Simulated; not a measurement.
Program: an electronic-structure code.

input.yaml

```yaml
crystal:
  periodic: [false, false, false]
  atoms:
    - { symbol: Si, position_ang: [-0.027159, -0.031496, -0.007886] }
    - { symbol: O, position_ang: [-0.007942, -0.092145, 1.64877] }
    - { symbol: H, position_ang: [-0.873321, -0.126122, 2.095418] }
    - { symbol: H, position_ang: [1.390538, 0.005041, -0.448798] }
    - { symbol: Cl, position_ang: [-1.034832, 1.64747, -0.685734] }
    - { symbol: Cl, position_ang: [-0.986385, -1.684148, -0.809471] }
magnetization:
  spin_polarized: true
  initial_magnetization: 1
basis:
  gaussian: { orbitals: def2-SVP }
hamiltonian:
  xc: pbe
  dispersion: d4
md:
  timestep: 1.0
  n_steps: 25
  ensemble: nve
  temperature: 50.0
  initial_velocities: maxwell_boltzmann
  seed: 844926
  masses: [{ species: H, mass: 2.014 }]
```

Command:

```bash
$ dft run input.yaml --threads 1 --pin off --max-ram 2048MiB --backend cpu --events-out ev --progress --plain --runs-dir out
```

**Question.** Does this input run?

**Answer.** The program refused the input.

```
Error: a molecule whose nuclei and cores have a total charge of 58 cannot have a net charge of 0 together with 1 unpaired electrons
```

Run time: the PBE-D4/def2-SVP dynamics run behind this (6 atoms in its input) lasted 0.03 s of wall time on one thread of Intel Xeon Platinum 8488C (Sapphire Rapids), with a peak memory of 0.052 GiB. The host was shared, so the time is rough. The program was a development build.
